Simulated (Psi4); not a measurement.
Psi4 was given this input:
```
memory 2 GB

molecule mol {
0 2
C    -0.004878   -0.077144    0.263949
C     0.198556   -0.718365   -0.916368
C    -0.063830    0.736041   -0.991915
C    -0.103072   -0.069384    1.602210
H     0.400798   -1.598282   -1.472232
H     0.748833    1.416627   -1.231052
H    -1.023224    1.090278   -1.359183
H     0.022160   -0.973491    2.172999
H    -0.309221    0.837978    2.142213
}

set {
  basis sto-3g
  reference uhf
}

energy('ccsd')
print_variables()
```

Q: Predict the SCF-reference <S^2> from CCSD/STO-3G in Psi4.

A: 1.033

Q: Predict the coupled-cluster correlation energy (without the perturbative part) from CCSD/STO-3G.

A: -0.2527 Eh

These values belong to the state on which the SCF converged, which isn't shown to be the lowest.
